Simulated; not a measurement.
Name a neutral molecule of C, F, Si and H with LUMO energy (PBE/def2-TZVPP) between -2.00 and -1.70 eV and LUMO energy (B3LYP/def2-TZVPP) between -1.45 and -1.15 eV (PBE0-D4/def2-TZVP geometry).

`C=C[SiH2][SiH](F)F` (-1.93 eV, -1.18 eV); `C[SiH](F)[SiH2]F` (-1.84 eV, -1.16 eV). Other molecules can fit too; these were computed, each in one conformer that needn't be the lowest.

B3LYP here is the variant with VWN-RPA as its local correlation; programs differ in this.

Wall-clock time of a run on species here: PBE0-D4/def2-TZVP vibrational analysis, 2.2 min. It ran on 4 threads of Arm Neoverse V1. Shared host; development build.
